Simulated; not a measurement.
Problem. Th IV, configuration [Rn] 5f1. All-electron calculation, Dirac Kohn-Sham, PBE, spin-unpolarised, spherical densities, finite nucleus; open shells fill j = l - 1/2 first; Fermi nuclear charge, rms radius 5.7848 fm. Program: a radial shooting solver on a logarithmic mesh with Libxc functionals. Some entries of the table are withheld. Estimate them.

| orbital | occ. | eigenvalue (Ry) | <r^2> (bohr^2) |
|---|---|---|---|
| 1s1/2 | 2 | -8061.505 | (1) |
| 2s1/2 | 2 | -1494.448 | 0.004121 |
| 2p1/2 | 2 | -1441.387 | 0.002849 |
| 2p3/2 | 4 | -1189.095 | 0.004017 |
| 3s1/2 | 2 | -375.4378 | 0.02664 |
| 3p1/2 | 2 | (2) | 0.02397 |
| 3p3/2 | 4 | (3) | 0.03013 |
| 3d3/2 | 4 | -253.7942 | 0.02267 |
| 3d5/2 | 6 | -241.9337 | 0.02432 |
| 4s1/2 | 2 | -95.32881 | 0.1243 |
| 4p1/2 | 2 | -84.35206 | (4) |
| 4p3/2 | 4 | -69.46241 | (5) |
| 4d3/2 | 4 | -51.75463 | 0.1530 |
| 4d5/2 | 6 | -48.99974 | 0.1621 |
| 4f5/2 | 6 | -25.77361 | 0.1589 |
| 4f7/2 | 8 | -25.07140 | 0.1635 |
| 5s1/2 | 2 | -21.97998 | 0.5459 |
| 5p1/2 | 2 | -17.79585 | 0.5974 |
| 5p3/2 | 4 | -14.39249 | 0.7343 |
| 5d3/2 | 4 | -8.25582 | 0.9553 |
| 5d5/2 | 6 | -7.75756 | 1.017 |
| 6s1/2 | 2 | -4.75670 | (6) |
| 6p1/2 | 2 | -3.56360 | 3.328 |
| 6p3/2 | 4 | -2.99566 | 4.176 |
| 5f5/2 | 1 | (7) | 2.992 |
| 5f7/2 | 0 | (8) | 3.136 |

Solution. 
(1) 1s1/2 <r^2> (bohr^2): 0.0002787
(2) 3p1/2 eigenvalue (Ry): -351.0330
(3) 3p3/2 eigenvalue (Ry): -293.2513
(4) 4p1/2 <r^2> (bohr^2): 0.1243
(5) 4p3/2 <r^2> (bohr^2): 0.1525
(6) 6s1/2 <r^2> (bohr^2): 2.670
(7) 5f5/2 eigenvalue (Ry): -1.67756
(8) 5f7/2 eigenvalue (Ry): -1.63109

Run time: the calculation behind this took 0.14 s (wall time) on one thread (processor not recorded).
